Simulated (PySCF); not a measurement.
**Electric field gradients of (Me)3Zr-O-SiH3**

Bonds: Zr1-C2, Zr1-C3, Zr1-C4, Zr1-O5, O5-Si6. C2 carries H7, H8, H9; C3 carries H10, H11, H12; C4 carries H13, H14, H15; Si6 carries H16, H17, H18.

Level of theory for the field gradients with picture change: PBE0/pcSseg-1 (x2c-TZVPall-2c with s functions decontracted on Zr, pcSseg-1 with s functions decontracted on Si), two-component X2C with spin–orbit coupling (screened-nuclear two-electron part), gas phase, Gaussian nuclear model, PBE0-D3(BJ)/def2-SVP geometry (PySCF integrals, density fitting).

Quadrupole moments (barn): 91Zr -0.176, 17O -0.02558. Density functionals give field gradients at transition metals only roughly, most of all for d10 centres.

(1) Give Vzz, the asymmetry η and eQq/h.

(2) What do the heavy atoms' gradients become without picture change?

Results:

(1) 
| nucleus | atoms | Vzz (au) | η | eQq/h (MHz) |
| --- | --- | --- | --- | --- |
| 91Zr | Zr1 | 0.134 | 0.14 | -5.55 |
| 17O | O5 | 0.702 | 0.01 | -4.22 |

(2) 
| atoms | with picture change | without |
| --- | --- | --- |
| Zr1 | 0.134 | 0.112 |

Vzz in au. Without picture change the untransformed operator acts on decoupled orbitals, whose amplitude near the nucleus is too large, though p and d parts of opposite sign can make the total fall.

Time and hardware: the PySCF run behind this (18 atoms in its input) took 3.9 min (wall time) on one thread of AMD EPYC 7B13, with a peak memory of 1.8 GiB. The host was shared with other jobs, which can slow a run.
